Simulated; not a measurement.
`OCO[SiH2]F` + `O=CO` → `O=COCO` + `O[SiH2]F`  (substitution at a C–O bond)

Program: an electronic-structure code. Geometries: PBE0-D4/def2-TZVP. ΔE: electronic, gas phase. CCSD(T)/CBS adds triple-zeta CCSD(T) − MP2 to the extrapolated MP2 energy (def2 sets, frozen cores). This one scheme is used for every species. DFT in def2-TZVPP. B3LYP here is the variant with VWN-RPA as its local correlation; programs differ in this. One conformer a species, not always the lowest.

```tsv
level	ΔE (kJ/mol)	difference from CCSD(T)/CBS
r2SCAN-D4	-14.3	0.6
B3LYP-D4	-9.9	5.0
ωB97X-V	-12.4	2.5
PBE0	-12.0	2.9
HF/def2-TZVPP	-8.6	6.3
SCS-MP2/def2-TZVPP	-13.4	1.5
CCSD/def2-TZVPP	-12.8	2.1
CCSD(T)/def2-TZVPP	-14.5	0.4
SCS-MP2/def2-QZVPP	-13.6	1.3
CCSD/CBS(def2)	-13.2	1.7
CCSD(T)/CBS	-14.9	0
```

Largest T1 diagnostic among the species: 0.016.

In def2-TZVPP, CCSD(T) changes the Hartree–Fock value by −6.0 kJ/mol (the triples alone add −1.7 kJ/mol) and MP2 changes it by −6.7 kJ/mol.

CCSD(T)/CBS has its own doubt, a few kJ/mol and more with outer-core shells, so smaller differences from it don't rank the levels.

Wall times of runs on species here (5 to 10 atoms): PBE0-D4/def2-TZVPP single point (4 runs), 1.4 to 6 s each on 2 to 4 threads; CCSD(T)/def2-QZVPP single point, 8 min on 2 threads. They ran on various AMD EPYC, Arm Neoverse and Intel Xeon processors (where recorded). Some hosts were shared, so the times are rough. The program was a development build.
